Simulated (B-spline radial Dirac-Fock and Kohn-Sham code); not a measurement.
## How core holes in Cf⁵⁺ decay

System: californium as Cf⁵⁺ in the configuration [Rn] 5f7, inside a Watson sphere of charge -5 and radius 2 Å (a model of the Madelung potential; inside it an electron's potential energy is raised by 36.0 eV).

Calculated with a B-spline atomic structure program, using one-electron (LDA, Dirac) transition rates at Dirac-Fock energies.

Partial widths are in eV. Coster-Kronig decay leaves a hole in the same principal shell; its rates are the weakest part of the model, often 1.5 to 2.5 times too large and more for N holes. Holes without an open Auger channel, or with an unreliable SCF state, are not listed.

```csv
hole,radiative,Auger,Coster-Kronig,total,fluorescence yield,lifetime (fs)
1s,117,2.31,0,119,0.981,0.00552
2s,3.41,2.34,11.4,17.2,0.199,0.0383
2p1/2,5.81,3.15,2.49,11.5,0.507,0.0574
2p3/2,4.81,4.93,0,9.74,0.494,0.0676
3s,0.173,1.81,18.3,20.2,0.00854,0.0325
3p1/2,0.183,1.91,13.6,15.7,?,?
3p3/2,0.206,2.80,8.71,11.7,0.0176,0.0562
3d3/2,0.276,3.85,0.398,4.52,0.0610,0.146
3d5/2,0.253,4.15,0,4.40,0.0575,0.150
4s,0.0115,0.558,11.4,12.0,0.000955,0.0548
4p1/2,0.0137,0.603,11.3,12.0,0.00114,0.0550
4p3/2,0.00944,0.696,8.57,9.28,0.00102,0.0709
4d3/2,0.00631,0.820,5.33,6.16,0.00102,0.107
4d5/2,0.00484,0.940,5.66,6.60,0.000732,0.0997
4f5/2,0.000225,0.538,0,0.539,0.000418,1.22
4f7/2,0.000201,0.647,0,0.648,0.000310,1.02
```

Q: What are the fluorescence yield and the lifetime of the 3p1/2 hole?

A: The yield is the radiative width over the total, 0.0116, and the lifetime is ħ/Γ = 0.0419 fs.
